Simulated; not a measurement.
`C#C[SiH2]P` + H₂O → `C#C[SiH2]O` + PH₃  (formal hydrolysis of the Si–P bond)

Calculated with an electronic-structure code (gas phase, PBE0-D4/def2-TZVP geometries, no zero-point term in ΔE). CBS: MP2 limit from def2 TZ/QZ plus the TZ coupled-cluster correction, frozen cores. This one scheme is used for every species. DFT in def2-TZVPP. Each species was taken in one conformer, which may not be the lowest.

| level | ΔE (kJ/mol) |
| --- | --- |
| revPBE-D4 | -52.8 |
| r2SCANh-D4 | -69.6 |

Problem. What does CCSD(T)/CBS give? (An estimate is asked.)

Solution. The program gave: -68.7 kJ/mol. The listed levels differ from it by 15.9, -0.9 kJ/mol.

Largest T1 diagnostic among the species: 0.014.

The D4 term adds +6.5 kJ/mol with B3LYP and +3.6 kJ/mol with PBE0; it sums over pairs of atoms, weighted by their polarisabilities, and B3LYP, whose exchange is more repulsive, gets the larger term. Leaving LDA and LC-ωPBE aside and taking each functional with its dispersion term where it has one, the values, not all of them listed here, spread over 28.4 kJ/mol, from CAM-B3LYP-D4 to revPBE-D4.

B3LYP here is the variant with VWN-RPA as its local correlation; programs differ in this.

CCSD(T)/CBS has its own doubt, a few kJ/mol and more with outer-core shells, so smaller differences from it don't rank the levels.

Wall times of runs on species here (3 to 9 atoms): revPBE-D4/def2-TZVPP single point (4 runs), 0.2 to 2.8 s each; PBE0-D4/def2-TZVP vibrational analysis (4 runs), 0.8 s to 2.7 min each. They ran on 2 threads of Arm Neoverse V1 (where recorded). Some hosts were shared, and the program was a development build.
